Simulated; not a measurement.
Cost and result up the ladder for RuCp(CO)2(vinyl) (C₉H₈O₂Ru) (20 atoms). Total charge 0; singlet. Geometry: PBE0-D4/def2-SVP.

```xyz
20

Ru    0.054   -0.532    0.266
C     0.848    0.495   -1.586
C     1.735   -0.588   -1.257
C     2.300   -0.321    0.013
C     1.771    0.931    0.481
C     0.896    1.432   -0.520
H     0.276    0.601   -2.506
H     1.943   -1.455   -1.881
H     3.020   -0.946    0.539
H     2.029    1.429    1.414
H     0.319    2.353   -0.460
C    -0.019   -1.326    1.939
O    -0.036   -1.807    2.981
C    -1.074   -1.825   -0.432
O    -1.768   -2.616   -0.890
C    -1.633    0.553    0.769
C    -2.708    0.784    0.010
H    -1.593    1.055    1.746
H    -2.855    0.326   -0.975
H    -3.506    1.456    0.350
```

The program on 4 threads of Arm Neoverse V1 on a shared host. Times are rough, and most runs start from the orbitals of an earlier one. PBE0-D4/def2-TZVP serves as the yardstick here, not as an exact answer. Differences are given only for rows in sets of like size (and for xTB, whose basis is part of the method), since another set adds its own error. Binding counts from free atoms at the same level (Ru quintet, C triplet, H doublet, O triplet; other spins of the atoms weren't run), without zero-point energy or a counterpoise term.

In the def2 sets Ru takes a core potential; there is no spin–orbit coupling. Correlated methods freeze 11 core orbitals; core or outer-core shells of Ru are correlated, in sets that lack core-valence functions. The rows differ in basis, and correlated rows in double-zeta sets carry the largest basis error.

Correlated methods converge slowly with the basis, most of all in double-zeta sets.

| level | functions | binding energy per atom (eV) | difference from PBE0-D4/def2-TZVP (eV) | remarks |
| --- | --- | --- | --- | --- |
| r2SCAN-D4/def2-TZVP | 429 | 5.07 | 0.00 | – |
| PBE-D4/def2-TZVP | 429 | 5.25 | 0.18 | – |
| PBE-D4/def2-SVP | 225 | 5.31 | – | – |
| PBE0-D4/def2-SVP | 225 | 5.13 | – | – |
| BLYP-D4/def2-TZVP | 429 | 5.05 | -0.02 | – |
| PBE0-D4/def2-TZVP (with forces) | 429 | 5.07 | 0.00 | – |
| MP2/def2-SVP | 225 | 5.05 | – | test for broken spin undecided |

Estimate how long each takes.

PBE-D4/def2-SVP 5 s; MP2/def2-SVP 7.5 s; PBE0-D4/def2-SVP 8.5 s; PBE-D4/def2-TZVP 11 s; BLYP-D4/def2-TZVP 12 s; r2SCAN-D4/def2-TZVP 20 s; PBE0-D4/def2-TZVP (with forces) 33 s. On shared hardware such times vary by a factor of up to 3.
